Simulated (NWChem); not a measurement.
CH₇GaO₂; SMILES of its parts OC.[OH][GaH2]

```xyz
11

Ga    -0.3953     0.7629    -0.0127
H     -0.9619     1.4673     1.2787
H     -1.0842     0.5280    -1.4106
O      1.4843     0.7435    -0.1630
H      1.9359     1.3029     0.4942
C     -0.1496    -2.3565    -0.3040
O      0.1320    -1.2413     0.5459
H     -0.0627    -2.0950    -1.3811
H     -1.1876    -2.6830    -0.1028
H      0.5354    -3.1983    -0.0719
H      1.0478    -0.8515     0.3490
```
Atoms are numbered in this order, from 1.

Program: NWChem. All runs use the structure optimised with PBE-D3(BJ)/def2-SVP. Level B3LYP/def2-SVP: energy and gradient on several grids; changes count from the extra-fine grid, which is no exact limit either.

```
grid     size of the energy change (μHa)  largest change of a gradient component (μHa/bohr)  time, medium = 1 (rough)
-------  -------------------------------  -------------------------------------------------  ------------------------
xcoarse                             1000                                              10000                   about 1
coarse                               100                                                600                   about 1
medium                                20                                                 60                   about 1
fine                                < 10                                               < 30                   about 1
xfine                               < 10                                               < 30                         2
```
